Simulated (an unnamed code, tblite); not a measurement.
Isomers of B₂C₃ (singlet), found by a short tight-binding search and relaxed with r2SCAN-D4/def2-SVP in the unnamed code.

The xTB rows come from tblite.

Run but left out: HF/def2-TZVPP, MP2/def2-TZVPP, CCSD/def2-TZVPP, CCSD(T)/def2-TZVPP (flagged by the program: other roots); HF/def2-TZVPP (A: restricted singlet, unstable towards broken spin symmetry); PBE0-D4/def2-TZVP (C: restricted singlet, unstable towards broken spin symmetry).

A: The restricted singlet is unstable towards broken spin symmetry in Hartree–Fock (as tested in another run); at PBE-D4/def2-TZVP, r2SCAN-D4/def2-TZVP, B97M-V/def2-TZVP, r2SCANh-D4/def2-TZVP this wasn't settled.

Other spin states were run for one of them alone.

A:

```xyz
5

B    -1.2346    0.4182   -0.8754
B     0.1537   -0.1796   -1.0802
C     0.5736   -0.0857    1.4295
C     0.9765   -0.3789    0.2305
C    -0.4692    0.2261    0.2956
```

B:

```xyz
5

B    -2.3402   -0.2528    1.0859
B     2.5454    0.2717   -0.4083
C    -0.0517   -0.0048   -0.1707
C     1.1534    0.1250   -0.6297
C    -1.3069   -0.1391    0.1228
```

C:

Cartesian coordinates in Å:
```
B -0.154 -0.386 -1.098
B 1.150 0.173 -0.159
C 0.737 0.514 1.147
C -1.359 -0.381 -0.362
C -0.374 0.080 0.472
```

**Question.** Estimate their order by electronic energy at r2SCANh-D4/def2-TZVP, counted from the lowest.

**Answer.** C (0.00) < A (0.82) < B (1.61), in eV.

**Question.** Do the other levels pick the same lowest one?

**Answer.** Not GFN1-xTB, GFN2-xTB. Energies above each level's lowest (eV):

| level | A | B | C |
| --- | --- | --- | --- |
| GFN1-xTB | 2.27 | 0.00 | 1.27 |
| GFN2-xTB | 1.12 | 0.00 | 1.07 |
| PBE-D4/def2-TZVP | 0.80 | 1.31 | 0.00 |
| r2SCAN-D4/def2-TZVP | 0.84 | 1.43 | 0.00 |
| B97M-V/def2-TZVP | 0.79 | 1.25 | 0.00 |
| r2SCANh-D4/def2-TZVP | 0.82 | 1.61 | 0.00 |
Point groups (tolerance 0.1 Å): A Cs, B C2v, C C2v. Lower isomers may exist.

Wall-clock times with 5 atoms in the input: PBE-D4/def2-TZVP single point in the unnamed code (3 runs), 1.8 to 2.2 s each on 2 threads; r2SCAN-D4/def2-TZVP single point in the unnamed code (3 runs), 3 to 3.3 s each on 2 threads; r2SCANh-D4/def2-TZVP single point in the unnamed code (3 runs), 3.3 to 3.7 s each on 2 threads; B97M-V/def2-TZVP single point in the unnamed code (3 runs), 5.5 s each on 2 threads. They ran on Arm Neoverse V1. Each time covers all that its run computed. The hosts were shared, and the unnamed code was a development build.
